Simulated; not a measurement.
The carbon ion C2+, configuration [He] 2s2 (the NIST ground configuration). All-electron calculation, non-relativistic Kohn-Sham, HCTH/407, spin-unpolarised, spherical densities, point nucleus. Program: a radial shooting solver on a logarithmic mesh with Libxc functionals.

Unscreened Slater integrals over Kohn-Sham orbitals (cm^-1).

\begin{tabular}{lr}
integral & value \\ \hline
F0(2s,2s) & 145610 \\
F0(2s,1s) & 203530 \\
G0(2s,1s) & 16017 \\
F0(1s,1s) & 767940 \\
\end{tabular}

Cost: the calculation behind this needed 0.03 s (wall time) on one thread (processor not recorded).
